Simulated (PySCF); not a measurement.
C2H6Cl2Sn (SMILES [CH3][Sn]([CH3])([Cl])[Cl]), singlet, at a GFN2-xTB geometry (such geometries of metal compounds can be far from the true shape) (all electrons, no relativity); M06/3-21G (PySCF).

A correct input:

The PySCF input:
```python
from pyscf import gto, scf, dft

mol = gto.Mole()
mol.atom = '''
C 
Sn 1 2.214493
C  2 2.214508 1 120.947068
Cl 2 2.331995 1 107.542402 3 -123.935924
Cl 2 2.332034 1 107.526101 4 -112.185844
H  1 1.083066 2 109.052227 3 -61.906125
H  1 1.084028 6 110.104869 2 118.330226
H  1 1.083070 6 110.455722 7 121.814524
H  3 1.084062 2 107.996358 1 -177.126509
H  3 1.083091 9 110.107498 2 118.952700
H  3 1.083116 10 110.457807 9 -121.817185
'''
mol.basis = '3-21g'
mol.verbose = 4
mol.build()

mf = dft.RKS(mol)
mf.xc = 'm06'
mf.kernel()
```

It converges to -6994.08360 Eh.

Edit:
```diff
 mf.xc = 'm06'
+mf.max_cycle = 4
 mf.kernel()
```

What happens when this is run?

max_cycle is too small for the SCF. The run doesn't converge: `SCF not converged.`.

Edit:
```diff
 mf.xc = 'm06'
+mf.disp = 'd3-bj'
 mf.kernel()
```

What happens when this is run?

The dispersion key is misspelt. The program stops before any SCF cycle: `ValueError: Unknown dispersion version d3-bj.`.

Edit:
```diff
 H  3 1.083091 9 110.107498 2 118.952700
-H  3 1.083116 10 110.457807 9 -121.817185
+H  3 110.457807 10 1.083116 9 -121.817185
 '''
```

What happens when this is run?

Distance and angle are swapped in row 11. The run doesn't converge: `SCF not converged.`.

Edit:
```diff
 H  3 1.083091 9 110.107498 2 118.952700
-H  3 1.083116 10 110.457807 9 -121.817185
+H  3 1.083116 3 110.457807 9 -121.817185
 '''
```

Predict the outcome of the edited job.

Row 11 names one atom for both the bond and the angle. The program stops before any SCF cycle: `numpy.linalg.LinAlgError: A singular matrix detected: slice(s) [0] are singular.`.
